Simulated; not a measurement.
The gradient vanishes at this geometry of [SiH2Cl2]+ (point group C1).

```xyz
5

Si     0.0645    -0.0337     0.2049
Cl     1.7692     0.9275    -0.0631
Cl    -1.6537     0.9084    -0.2555
H     -0.0183    -1.0031     1.3128
H     -0.1618    -0.7990    -1.1992
```
Charge +1, spin multiplicity 2.

### Question
A frequency calculation with PBE0/def2-TZVP, unrestricted follows. What does it show?

### Answer
Minimum. Vibrational wavenumbers (cm⁻¹): 175, 192, 340, 474, 591, 672, 732, 1465, 2265. No other multiplicity that converged ends lower. At this point <S²> = 0.76.
